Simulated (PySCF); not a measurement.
PySCF input for GeH₃, SMILES [GeH3], multiplicity 2, PBE/def2-TZVPD. Coordinates come from a ωB97X-D3(BJ)/def2-TZVPD optimisation. The isomer is the one that the SMILES or the coordinates give; other isomers of the formula were not compared.

```python
import numpy as np
from pyscf import gto, scf, dft, lo
from pyscf.data import radii
from pyscf.prop.polarizability import uks as pol

mol = gto.M(
    atom='''
    Ge   -0.00000000    0.00000000    0.04070282
    H    -1.26564616   -0.73072115   -0.43416339
    H    -0.00000000    1.46144230   -0.43416340
    H     1.26564616   -0.73072116   -0.43416339
    ''',
    basis='def2-TZVPD',
    charge=0,
    spin=1,
    max_memory=1600,
    verbose=4,
)
mf = dft.UKS(mol, xc='pbe').density_fit(auxbasis='def2-universal-jkfit')
mf.grids.level = 3
mf.conv_tol = 1e-10
mf.max_cycle = 100
mf.kernel()
fine, coarse = mf.grids, dft.Grids(mol).set(level=1).build(with_non0tab=True)
for _ in range(3):  # follow internal instabilities
    mf.grids = coarse
    mo, _, stable, _ = mf.stability(return_status=True, nroots=4)
    mf.grids = fine
    if stable:
        break
    mf.kernel(mf.make_rdm1(mo, mf.mo_occ))
mf.analyze()

# [left out here: the lines that compute and print the populations, bond orders and multipoles]
```

Output:

```
PySCF version 2.14.0

[INPUT] verbose = 4
[INPUT] num. atoms = 4
[INPUT] num. electrons = 35
[INPUT] charge = 0
[INPUT] spin (= nelec alpha-beta = 2S) = 1
[INPUT] symmetry False subgroup None
[INPUT] Mole.unit = angstrom
[INPUT] Symbol           X                Y                Z      unit          X                Y                Z       unit  Magmom
[INPUT]  1 Ge     0.000000000000   0.000000000000   0.040702820000 AA    0.000000000000   0.000000000000   0.076917182297 Bohr   0.0
[INPUT]  2 H     -1.265646160000  -0.730721150000  -0.434163390000 AA   -2.391724613007  -1.380862846927  -0.820449900413 Bohr   0.0
[INPUT]  3 H      0.000000000000   1.461442300000  -0.434163400000 AA    0.000000000000   2.761725693854  -0.820449919310 Bohr   0.0
[INPUT]  4 H      1.265646160000  -0.730721160000  -0.434163390000 AA    2.391724613007  -1.380862865824  -0.820449900413 Bohr   0.0

nuclear repulsion = 33.6866200052569
number of shells = 33
number of NR pGTOs = 139
number of NR cGTOs = 81
basis = def2-TZVPD
ecp = {}


******** <class 'pyscf.df.df_jk.DFUKS'> ********
method = DFUKS
initial guess = minao
damping factor = 0
level_shift factor = 0
DIIS = <class 'pyscf.scf.diis.CDIIS'>
diis_start_cycle = 1
diis_space = 8
diis_damp = 0
SCF conv_tol = 1e-10
SCF conv_tol_grad = None
SCF max_cycles = 100
direct_scf = False
number electrons alpha = 18  beta = 17
XC library pyscf.dft.libxc version 7.1.2
    S. Lehtola, C. Steigemann, M. J. T. Oliveira, and M. A. L. Marques,  SoftwareX 7, 1–5 (2018)
XC functionals = pbe
    J. P. Perdew, K. Burke, and M. Ernzerhof,  Phys. Rev. Lett. 77, 3865 (1996)
    J. P. Perdew, K. Burke, and M. Ernzerhof,  Phys. Rev. Lett. 78, 1396 (1997)
    J. P. Perdew, K. Burke, and M. Ernzerhof,  Phys. Rev. Lett. 77, 3865 (1996)
    J. P. Perdew, K. Burke, and M. Ernzerhof,  Phys. Rev. Lett. 78, 1396 (1997)
radial grids:
    Treutler-Ahlrichs [JCP 102, 346 (1995); DOI:10.1063/1.469408] (M4) radial grids

[...]
MO #38  energy= 0.336187929891415  | 0.350402934341278  occ= 0 | 0
MO #39  energy= 0.336187971272645  | 0.350403016708869  occ= 0 | 0
MO #40  energy= 0.365210345598437  | 0.383246488542346  occ= 0 | 0
MO #41  energy= 0.425297275609933  | 0.439023999889753  occ= 0 | 0
MO #42  energy= 0.425297340640015  | 0.439024124504851  occ= 0 | 0
MO #43  energy= 0.453408591774708  | 0.459715426675212  occ= 0 | 0
MO #44  energy= 0.453409002255362  | 0.459715736162553  occ= 0 | 0
MO #45  energy= 0.458921323932884  | 0.478012878634908  occ= 0 | 0
MO #46  energy= 0.588450812262287  | 0.601631518051273  occ= 0 | 0
MO #47  energy= 0.58845085719091   | 0.601631641590883  occ= 0 | 0
MO #48  energy= 0.65686503686747   | 0.674815792935447  occ= 0 | 0
MO #49  energy= 0.946303067103679  | 0.951404872898621  occ= 0 | 0
MO #50  energy= 0.954238120565395  | 0.976320604893661  occ= 0 | 0
MO #51  energy= 0.954238139972067  | 0.97632078630718   occ= 0 | 0
MO #52  energy= 0.962470078564225  | 1.00688224883377   occ= 0 | 0
MO #53  energy= 0.991172381055112  | 1.01571681570942   occ= 0 | 0
MO #54  energy= 0.99117264993793   | 1.01571704414092   occ= 0 | 0
MO #55  energy= 1.00882649487985   | 1.0340872475281    occ= 0 | 0
MO #56  energy= 1.07290890174251   | 1.09948148928185   occ= 0 | 0
MO #57  energy= 1.07290921402018   | 1.09948161581294   occ= 0 | 0
MO #58  energy= 1.11059666757304   | 1.15050781991399   occ= 0 | 0
MO #59  energy= 1.110596697673     | 1.15050791928811   occ= 0 | 0
MO #60  energy= 1.22803357340268   | 1.25459136692396   occ= 0 | 0
MO #61  energy= 1.69280263679048   | 1.70479296196372   occ= 0 | 0
MO #62  energy= 1.74649323538774   | 1.75250094171214   occ= 0 | 0
MO #63  energy= 1.74649346727868   | 1.75250128485201   occ= 0 | 0
MO #64  energy= 1.85518247889891   | 1.87197673198948   occ= 0 | 0
MO #65  energy= 1.85518252907614   | 1.87197695965978   occ= 0 | 0
MO #66  energy= 1.94996924081236   | 1.95946460630391   occ= 0 | 0
MO #67  energy= 2.35698124477958   | 2.37164281368982   occ= 0 | 0
MO #68  energy= 2.3694518339087    | 2.37760092782333   occ= 0 | 0
MO #69  energy= 2.36945217727605   | 2.37760134977745   occ= 0 | 0
MO #70  energy= 2.48726225167476   | 2.50305201387942   occ= 0 | 0
MO #71  energy= 2.64940925304814   | 2.66500546830818   occ= 0 | 0
MO #72  energy= 2.64940985735349   | 2.66500608382887   occ= 0 | 0
MO #73  energy= 2.68654602973616   | 2.7031884035601    occ= 0 | 0
MO #74  energy= 2.68654669031494   | 2.70318874972955   occ= 0 | 0
MO #75  energy= 2.72873205680257   | 2.75041476134826   occ= 0 | 0
MO #76  energy= 2.83020223989511   | 2.83937205224038   occ= 0 | 0
MO #77  energy= 2.83020231319987   | 2.83937213396718   occ= 0 | 0
MO #78  energy= 3.74859383033317   | 3.77052326037684   occ= 0 | 0
MO #79  energy= 4.24268138755119   | 4.24999437357693   occ= 0 | 0
MO #80  energy= 4.24268143650709   | 4.24999443757347   occ= 0 | 0
MO #81  energy= 5.47922459757102   | 5.48742388088134   occ= 0 | 0

To work with the spin densities directly, `use mulliken_meta_spin()` only printing them here.

 ** Mulliken spin pop alpha/beta on meta-lowdin orthogonal AOs **
 ** Mulliken Spin Density (per AO)  **
spin_pop of  0 Ge 1s        0.00000
spin_pop of  0 Ge 2s        0.00000
spin_pop of  0 Ge 3s        0.00000
spin_pop of  0 Ge 4s        0.11862
spin_pop of  0 Ge 5s        0.00032
spin_pop of  0 Ge 6s        0.00009
spin_pop of  0 Ge 7s        0.00004
spin_pop of  0 Ge 2px       0.00000
spin_pop of  0 Ge 2py       0.00000
spin_pop of  0 Ge 2pz       0.00000
spin_pop of  0 Ge 3px      -0.00000
spin_pop of  0 Ge 3py      -0.00000
spin_pop of  0 Ge 3pz       0.00003
spin_pop of  0 Ge 4px       0.01309
spin_pop of  0 Ge 4py       0.01309
spin_pop of  0 Ge 4pz       0.82122
spin_pop of  0 Ge 5px      -0.00012
spin_pop of  0 Ge 5py      -0.00012
spin_pop of  0 Ge 5pz       0.00008
spin_pop of  0 Ge 6px       0.00001
spin_pop of  0 Ge 6py       0.00001
spin_pop of  0 Ge 6pz       0.00008
spin_pop of  0 Ge 3dxy     -0.00006
spin_pop of  0 Ge 3dyz     -0.00022
spin_pop of  0 Ge 3dz^2    -0.00024
spin_pop of  0 Ge 3dxz     -0.00022
spin_pop of  0 Ge 3dx2-y2   -0.00006
spin_pop of  0 Ge 4dxy      0.00004
spin_pop of  0 Ge 4dyz     -0.00017
spin_pop of  0 Ge 4dz^2     0.00009
spin_pop of  0 Ge 4dxz     -0.00017
spin_pop of  0 Ge 4dx2-y2    0.00004
spin_pop of  0 Ge 5dxy      0.00005
spin_pop of  0 Ge 5dyz     -0.00011
spin_pop of  0 Ge 5dz^2     0.00018
spin_pop of  0 Ge 5dxz     -0.00011
spin_pop of  0 Ge 5dx2-y2    0.00005
spin_pop of  0 Ge 6dxy      0.00001
spin_pop of  0 Ge 6dyz      0.00001
spin_pop of  0 Ge 6dz^2     0.00002
spin_pop of  0 Ge 6dxz      0.00001
spin_pop of  0 Ge 6dx2-y2    0.00001
spin_pop of  0 Ge 7dxy      0.00000
spin_pop of  0 Ge 7dyz      0.00000
spin_pop of  0 Ge 7dz^2     0.00003
spin_pop of  0 Ge 7dxz      0.00000
spin_pop of  0 Ge 7dx2-y2    0.00000
spin_pop of  0 Ge 4f-3      0.00004
spin_pop of  0 Ge 4f-2      0.00001
spin_pop of  0 Ge 4f-1     -0.00013
spin_pop of  0 Ge 4f+0     -0.00000
spin_pop of  0 Ge 4f+1     -0.00013
spin_pop of  0 Ge 4f+2      0.00001
spin_pop of  0 Ge 4f+3     -0.00000
spin_pop of  1 H 1s        0.01118
spin_pop of  1 H 2s        0.00009
spin_pop of  1 H 3s        0.00005
spin_pop of  1 H 2px       0.00006
spin_pop of  1 H 2py       0.00004
spin_pop of  1 H 2pz       0.00002
spin_pop of  1 H 3px       0.00005
spin_pop of  1 H 3py       0.00005
spin_pop of  1 H 3pz      -0.00001
spin_pop of  2 H 1s        0.01118
spin_pop of  2 H 2s        0.00009
spin_pop of  2 H 3s        0.00005
spin_pop of  2 H 2px       0.00003
spin_pop of  2 H 2py       0.00007
spin_pop of  2 H 2pz       0.00002
spin_pop of  2 H 3px       0.00005
spin_pop of  2 H 3py       0.00005
spin_pop of  2 H 3pz      -0.00001
spin_pop of  3 H 1s        0.01118
spin_pop of  3 H 2s        0.00009
spin_pop of  3 H 3s        0.00005
spin_pop of  3 H 2px       0.00006
spin_pop of  3 H 2py       0.00004
spin_pop of  3 H 2pz       0.00002
spin_pop of  3 H 3px       0.00005
spin_pop of  3 H 3py       0.00005
spin_pop of  3 H 3pz      -0.00001
 ** Mulliken Spin Density (per atom)  **
spin density of  0 Ge =      0.96542
spin density of  1 H =      0.01153
spin density of  2 H =      0.01153
spin density of  3 H =      0.01153
 ** Mulliken pop alpha/beta on meta-lowdin orthogonal AOs **
 ** Mulliken pop       alpha | beta **
pop of  0 Ge 1s        0.99999 | 0.99999
pop of  0 Ge 2s        0.99983 | 0.99982
pop of  0 Ge 3s        0.99944 | 0.99944
pop of  0 Ge 4s        0.72047 | 0.60185
pop of  0 Ge 5s        0.00246 | 0.00214
pop of  0 Ge 6s        0.00054 | 0.00045
pop of  0 Ge 7s        0.00016 | 0.00012
pop of  0 Ge 2px       0.99997 | 0.99997
pop of  0 Ge 2py       0.99997 | 0.99997
pop of  0 Ge 2pz       0.99997 | 0.99997
pop of  0 Ge 3px       0.99991 | 0.99991
pop of  0 Ge 3py       0.99991 | 0.99991
pop of  0 Ge 3pz       0.99993 | 0.99989
pop of  0 Ge 4px       0.43835 | 0.42525
pop of  0 Ge 4py       0.43835 | 0.42525
pop of  0 Ge 4pz       0.83162 | 0.01039
pop of  0 Ge 5px       0.00387 | 0.00398
pop of  0 Ge 5py       0.00387 | 0.00398
pop of  0 Ge 5pz       0.00049 | 0.00041
pop of  0 Ge 6px       0.00006 | 0.00005
pop of  0 Ge 6py       0.00006 | 0.00005
pop of  0 Ge 6pz       0.00013 | 0.00005
pop of  0 Ge 3dxy      0.99930 | 0.99937
pop of  0 Ge 3dyz      0.99942 | 0.99964
pop of  0 Ge 3dz^2     0.99937 | 0.99962
pop of  0 Ge 3dxz      0.99942 | 0.99964
pop of  0 Ge 3dx2-y2    0.99930 | 0.99937
pop of  0 Ge 4dxy      0.00102 | 0.00098
pop of  0 Ge 4dyz      0.00070 | 0.00087
pop of  0 Ge 4dz^2     0.00075 | 0.00066
pop of  0 Ge 4dxz      0.00070 | 0.00087
pop of  0 Ge 4dx2-y2    0.00102 | 0.00098
pop of  0 Ge 5dxy      0.00026 | 0.00021
pop of  0 Ge 5dyz      0.00030 | 0.00041
pop of  0 Ge 5dz^2     0.00050 | 0.00033
pop of  0 Ge 5dxz      0.00030 | 0.00041
pop of  0 Ge 5dx2-y2    0.00026 | 0.00021
pop of  0 Ge 6dxy      0.00015 | 0.00014
pop of  0 Ge 6dyz      0.00005 | 0.00004
pop of  0 Ge 6dz^2     0.00008 | 0.00006
pop of  0 Ge 6dxz      0.00005 | 0.00004
pop of  0 Ge 6dx2-y2    0.00015 | 0.00014
pop of  0 Ge 7dxy      0.00003 | 0.00003
pop of  0 Ge 7dyz      0.00002 | 0.00002
pop of  0 Ge 7dz^2     0.00010 | 0.00007
pop of  0 Ge 7dxz      0.00002 | 0.00002
pop of  0 Ge 7dx2-y2    0.00003 | 0.00003
pop of  0 Ge 4f-3      0.00048 | 0.00045
pop of  0 Ge 4f-2      0.00001 | 0.00000
pop of  0 Ge 4f-1      0.00000 | 0.00013
pop of  0 Ge 4f+0      0.00017 | 0.00017
pop of  0 Ge 4f+1      0.00000 | 0.00013
pop of  0 Ge 4f+2      0.00001 | 0.00000
pop of  0 Ge 4f+3      0.00000 | 0.00000
pop of  1 H 1s        0.51516 | 0.50398
pop of  1 H 2s        0.00171 | 0.00163
pop of  1 H 3s        0.00022 | 0.00017
pop of  1 H 2px       0.00068 | 0.00062
pop of  1 H 2py       0.00028 | 0.00025
pop of  1 H 2pz       0.00021 | 0.00018
pop of  1 H 3px       0.00022 | 0.00017
pop of  1 H 3py       0.00031 | 0.00026
pop of  1 H 3pz       0.00008 | 0.00009
pop of  2 H 1s        0.51516 | 0.50398
pop of  2 H 2s        0.00171 | 0.00163
pop of  2 H 3s        0.00022 | 0.00017
pop of  2 H 2px       0.00009 | 0.00006
pop of  2 H 2py       0.00088 | 0.00081
pop of  2 H 2pz       0.00021 | 0.00018
pop of  2 H 3px       0.00035 | 0.00030
pop of  2 H 3py       0.00018 | 0.00013
pop of  2 H 3pz       0.00008 | 0.00009
pop of  3 H 1s        0.51516 | 0.50398
pop of  3 H 2s        0.00171 | 0.00163
pop of  3 H 3s        0.00022 | 0.00017
pop of  3 H 2px       0.00068 | 0.00062
pop of  3 H 2py       0.00028 | 0.00025
pop of  3 H 2pz       0.00021 | 0.00018
pop of  3 H 3px       0.00022 | 0.00017
pop of  3 H 3py       0.00031 | 0.00026
pop of  3 H 3pz       0.00008 | 0.00009
In total            18.00000 | 17.00000
 [note: PySCF takes these on meta-Lowdin orbitals]
 ** Mulliken atomic charges   ( Nelec_alpha | Nelec_beta ) **
charge of  0Ge =      0.07872  (    16.44335     15.47793 )
charge of  1H =     -0.02624  (     0.51888      0.50736 )
charge of  2H =     -0.02624  (     0.51888      0.50736 )
charge of  3H =     -0.02624  (     0.51888      0.50736 )
Dipole moment(X, Y, Z, Debye): -0.00000, -0.00000,  0.02384
Mulliken charges [-0.1275  0.0425  0.0425  0.0425] spin [0.9897 0.0034 0.0034 0.0034]
lowdin charges [ 0.6457 -0.2152 -0.2152 -0.2152] spin [0.7294 0.0902 0.0902 0.0902]
meta_lowdin charges [ 0.0787 -0.0262 -0.0262 -0.0262] spin [0.9654 0.0115 0.0115 0.0115]
bond order Ge1-H2: Mayer 0.941, Wiberg (Lowdin) 1.134
bond order Ge1-H3: Mayer 0.941, Wiberg (Lowdin) 1.134
bond order H2-H3: Mayer 0.023, Wiberg (Lowdin) 0.170
bond order Ge1-H4: Mayer 0.941, Wiberg (Lowdin) 1.134
bond order H2-H4: Mayer 0.023, Wiberg (Lowdin) 0.170
bond order H3-H4: Mayer 0.023, Wiberg (Lowdin) 0.170
dipole / D [-0.     -0.      0.0238] traceless quadrupole (Buckingham) / D A [[ 0.2024 -0.     -0.    ]
 [-0.      0.2024  0.    ]
 [-0.      0.     -0.4048]]
ESP charges [-0.0178  0.0061  0.0056  0.0061]
Isotropic polarizability 38.6372850219
Polarizability anisotropy 1.97989374521
```

The run converged.

Cost: roughly 40 core-seconds.
